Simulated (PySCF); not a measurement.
Precursor series Ti OCH3-SH. All species are isolated molecules in the gas phase. One relaxed conformer stands for each flexible species; it need not be the lowest.

Quantity: redistribution energy (mixed species minus the weighted end members), in eV.

Level 1: B3LYP-D3(BJ)/def2-TZVP // BP86-D3(BJ)/def2-SVP (PySCF)
Level 2: B3LYP/3-21G // BP86-D3(BJ)/def2-SVP (PySCF)
Level 3: B3LYP/6-311+G** (LANL2DZ on Ti) // BP86-D3(BJ)/def2-SVP (PySCF)
Level 4: HF/STO-3G // BP86-D3(BJ)/def2-SVP (PySCF)

```csv
species,level 2,level 3,level 4
3 of 4 OCH3 replaced by SH: [Ti(OCH3)(SH)3],-0.49,-0.209,-0.414
2 of 4 OCH3 replaced by SH: [Ti(OCH3)2(SH)2],-0.60,-0.282,-0.53
```

Q: What does level 1 give for each?

A: 
- 3 of 4 OCH3 replaced by SH: [Ti(OCH3)(SH)3]: -0.172
- 2 of 4 OCH3 replaced by SH: [Ti(OCH3)2(SH)2]: -0.220
